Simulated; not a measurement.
Reactions of `CC1N[SiH2]1`.

Gas-phase electronic energies from the program, PBE0-D4/def2-TZVP geometries. CCSD(T)/CBS is the MP2 limit (def2-TZVPP, def2-QZVPP) plus CCSD(T) − MP2 in def2-TZVPP, frozen cores. This one scheme is used for every species. DFT in def2-TZVPP. def2 core potentials past Kr. For Sn, W outer-core shells are correlated without core-valence functions, which leaves a few kJ/mol of doubt a bond. Each species was taken in one conformer, which may not be the lowest. Close contacts that the SMILES don't draw, and that count in the energies: Si···N 2.31 Å in `C1NC[SiH2]1`.

```
                                                                          reaction  CCSD(T)/CBS(def2) (kcal/mol)
`CC1N[SiH2]1` + `[O]=[W](=[O])([OH])[F]` → `C[O][W](=[O])(=[O])[F]` + `C1N[SiH2]1`                          12.6
                       `CC1N[SiH2]1` + `C[S][SnH3]` → `CC[S][SnH3]` + `C1N[SiH2]1`                           0.7
                                                     `CC1N[SiH2]1` → `C1NC[SiH2]1`                           5.4
                                         `CC1N[SiH2]1` + H–F → `FC1N[SiH2]1` + CH₄                             ?
```

Problem. Fill in the missing values. (Estimate.)

Solution. Computed: `CC1N[SiH2]1` + H–F → `FC1N[SiH2]1` + CH₄: +8.2 kcal/mol.

Largest T1 diagnostic: 0.023, for `[O]=[W](=[O])([OH])[F]`.

Wall-clock times of runs on species here (2 to 12 atoms): CCSD(T)/def2-QZVPP single point (2 runs), 0.75 to 4.8 s each on 2 threads; CCSD(T)/def2-TZVPP single point (10 runs), 0.25 s to 8 min each on 2 to 4 threads. They ran on Arm Neoverse V1 or Arm Neoverse V2 (where recorded). Some hosts were shared, and the program was a development build.
